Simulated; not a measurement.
Values are calculated unless marked as measured or tabulated.
Md III, 99 electrons, occupied as [Rn] 5f12 6d1 (not the ground configuration).

Level of theory: scalar-relativistic Kohn-Sham, PBEsol, spin-unpolarised, spherical densities, finite nucleus; Fermi nuclear charge, rms radius 5.89 fm (estimated from 0.836 A^(1/3) + 0.57 fm) (a radial shooting solver on a logarithmic mesh with Libxc functionals).

Energy parts (Ry):
total: -71198.3577
kinetic: 87466.2391
electron-nucleus: -183577.2750
Hartree: 26016.8964
exchange-correlation: -1104.2182

Orbitals (lengths in bohr, moments of r in powers of bohr; <r^-3> diverges for s and p1/2; r(max) is where P^2 peaks):
orbital  occ.  eigenvalue (Ry)    r(max)       <r^4>      <r>  <r^-3>
1s          2        -10744.38  0.006778   1.172e-07  0.01181       -
2s          2        -2086.020   0.04155  0.00001526  0.04952       -
2p          6        -1669.506   0.03660  0.00001547  0.04751   71430
3s          2        -542.9166    0.1185   0.0005367   0.1281       -
3p          6        -429.6968    0.1237   0.0006940   0.1346   17980
3d         10        -345.2242    0.1016   0.0005441   0.1231    1817
4s          2        -146.4756    0.2627     0.01036   0.2749       -
4p          6        -109.6360    0.2855     0.01519   0.3004    4966
4d         10        -77.45448    0.2879     0.01861   0.3103   465.5
4f         14        -45.11023    0.2457     0.01866   0.2995   107.7
5s          2        -34.88169    0.5330      0.1662   0.5558       -
5p          6        -23.00612    0.5980      0.2845   0.6315    1298
5d         10        -11.91735    0.6656      0.5426   0.7278   102.6
6s          2         -5.95052     1.113       3.953    1.218       -
6p          6         -3.19423     1.358       10.82    1.543   197.0
5f         12         -1.84693    0.7995       3.665    1.041   12.87
6d          1         -1.06831     1.991       88.10    2.488   6.541

The highest occupied level is 6d at -14.535 eV. The electron density at the nucleus is 1.494e+07 e/bohr^3 (large components only). Summed over all electrons, <r^2> = 55.51 bohr^2, which gives a Langevin (diamagnetic) susceptibility term of -44 x 10^-6 cm^3/mol.

The calculation behind this needed 0.19 s of wall time on one thread (processor not recorded).
